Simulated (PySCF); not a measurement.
Nuclear quadrupole coupling in 2H-pyran-2-one

2H-pyran-2-one, C₅H₄O₂.
Structure used (PBE0-D3(BJ)/def2-SVP), in Å, numbered top down from 1:
```
atom  x, y, z in Å
O1    -1.7973   -1.8700   -0.0512
C2    -0.9546   -1.0206   -0.0476
C3    -1.1456    0.4179   -0.0338
C4    -0.0906    1.2732   -0.0250
C5     1.2471    0.7678   -0.0319
C6     1.4073   -0.5756   -0.0494
O7     0.3856   -1.4277   -0.0579
H8    -2.1811    0.7599   -0.0292
H9    -0.2622    2.3529   -0.0127
H10    2.1159    1.4249   -0.0241
H11    2.3736   -1.0856   -0.0576
```

Field gradients from the PBE0/pcSseg-1 density (PySCF, non-relativistic), principal values in atomic units, ordered |Vxx| ≤ |Vyy| ≤ |Vzz|:

```csv
atom,Vxx,Vyy,Vzz
O1,0.6976,0.8156,-1.5132
O7,-0.6758,-0.8802,1.5560
```

Task: Find the asymmetry η = (Vxx − Vyy)/Vzz and the couplings χ = eQV/h (234.96 MHz × Q in barn × V in au), with Q(17O) = −0.0256 b.

Result: 
| atom | environment | nucleus | η | χzz (MHz) | χxx (MHz) | χyy (MHz) |
| --- | --- | --- | --- | --- | --- | --- |
| O1 | carbonyl oxygen | 17O | 0.08 | 9.10 | -4.20 | -4.91 |
| O7 | ring oxygen | 17O | 0.13 | -9.36 | 4.06 | 5.29 |

The tensor is traceless: Vxx + Vyy + Vzz = 0.

Task: What is Vzz at O7 in SI units (1 au = 9.71736 × 10²¹ V/m²)?

Result: 1.5560 au = 15.120 × 10²¹ V/m².

Task: And the gradient at the other heavy atoms, for which no coupling is worked out here?

Result: 
```csv
atom,environment,Vzz (au),η
C2,ring carbonyl carbon,-0.444,0.24
C3,unsaturated ring CH carbon,0.215,0.71
C4,unsaturated ring CH carbon,0.422,0.23
C5,unsaturated ring CH carbon,0.173,0.32
C6,unsaturated ring CH carbon,-0.410,0.12
```

Were the hydrogens deuterons (Q(2H) = 0.00286 b), χzz would run from 198 kHz (H11) to 208 kHz (H10).

Isolated species at its PBE0-D3(BJ)/def2-SVP geometry, gas phase. The basis is small and wasn't made for field gradients, so the couplings can be 20 % off.

Cost: the PBE0/pcSseg-1 NMR shielding run behind this (11 atoms in its input) took 12 s on one thread (processor not recorded).
